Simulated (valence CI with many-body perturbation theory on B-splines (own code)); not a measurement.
# Nb20+: what the settings do

Computed by configuration interaction combined with many-body perturbation theory (CI+MBPT): three valence electrons over a frozen Dirac-Fock core [Ar], radial functions for each j: 6 s, 6 p, 5 d, 5 f, 1 g, with the one-electron correlation potential Σ1, the two-electron term Σ2, the three-electron term Σ3, Breit, model QED; selected CI, second order for the rest, scaled by the run's own slope (own B-spline code, finite nucleus).

No measured levels were compared; by estimate terms of the open shell hold to 2 to 4 % of their energy, and close levels can change places. Only levels of the ground parity were solved; by the run's estimate the other parity begins above the list, which can be wrong where configurations are misplaced.

The reference run has the lowest level 3d3 4F_3/2 and an ionisation energy of 877.041 eV. Its largest variational space holds 2221 state functions.

Names give the largest LS component (configuration and term), which can be under half, so a name can repeat, a term be missing and a line seem to break the LS rules; names also repeat where a configuration has a term twice. Letters in brackets count levels of one name in rising energy.

Changed runs:
A. screening of Σ1 on → off
B. orbitals per symmetry with explicit Σ2 and valence Breit (the others get mean screening factors) 5 → 3
C. scale of Σ2 1 → 0.5
D. correlating orbitals by l 3 3 3 3 1 → 0 0 0 0 0 (bad on purpose)

Excitation energies of the reference run in cm⁻¹, and shifts in cm⁻¹:

```tsv
Level	Reference	A	B	C	D
3d3 4F_5/2	14398	+22	-3.3	-204	-165
3d3 4F_7/2	28256	+37	+5.4	-275	-162
3d3 4F_9/2	40083	+45	+33	-242	-6.1
3d3 4P_3/2	56285	+18	-6.8	+1872	+1283
3d3 4P_1/2	61698	+29	-56	+1948	+989
3d3 2G_7/2	75337	+46	+215	+401	+1129
3d3 2H_9/2	78870	+46	+232	+282	+1043
3d3 4P_5/2	81803	+53	-53	+1691	+905
3d3 2D_3/2 [a]	92758	+57	+84	+1439	+1619
3d3 2P_1/2	99295	+60	+59	+1884	+1775
3d3 2H_11/2	107920	+64	+305	+269	+1293
3d3 2D_5/2 [a]	114359	+71	+151	+1515	+1941
Ionisation energy (eV)	877.041	+0.024	+0.049	-2.372	-0.079
```

Cost: 5 timed runs behind this took 12 to 22 s of wall time each (median 20 s), on one thread of AMD EPYC 7R43 (Zen 3). The hosts were shared with other jobs.
